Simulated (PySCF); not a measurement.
PySCF input:

```python
from pyscf import gto, scf, dft

mol = gto.M(
    atom='''
    F    -1.05857075   -0.21560565    0.02076994
    C     0.00212202    0.41286249   -0.01271567
    F     1.05629413   -0.22733482   -0.00712790
    H     0.00775742    1.50928936   -0.04648432
    ''',
    basis='def2-tzvpd',
    charge=1,
    spin=0,
    verbose=4,
)

mf = dft.RKS(mol, xc='bp86').density_fit(auxbasis='def2-universal-jkfit')
mf.grids.level = 3
mf.conv_tol = 1e-9
mf.max_cycle = 100
mf.max_memory = 1500
mf.kernel()
if not mf.converged:
    mf = mf.newton()
    mf.kernel(mf.make_rdm1())
mf.analyze()
```

Which total energy does the run end on?

-238.10357 Eh (BP86/def2-TZVPD).
